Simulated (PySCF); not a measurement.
In(Me)(OH)2(PH3) (CH8InO2P), SMILES P.[CH3][In]([OH])[OH] (of its parts, which are bonded in the computed structure), neutral, multiplicity 1.

Geometry: r2SCAN-D4/def2-SVP. The def2 effective core potentials stand for the cores of In; spin–orbit coupling is left out. One conformer was computed; it need not be the lowest.

All values below come from HF/def2-TZVP (PySCF).

Gas-phase values at a fixed geometry.

The total energy is -722.31156 hartree, the highest occupied level is -10.56 eV and the lowest empty level comes out as 2.03 eV. The orbital gap is 12.59 eV. The dipole moment is 3.20 D and the quadrupole, principal values (traceless, Buckingham form, about the centre of nuclear charge) comes out as -9.95, -2.68, 12.63 D·Å. The mean static polarisability comes out as 75.8 bohr³ (11.24 Å³) and the polarisability, principal values comes out as 66.6, 75.8, 85.1 bohr³.
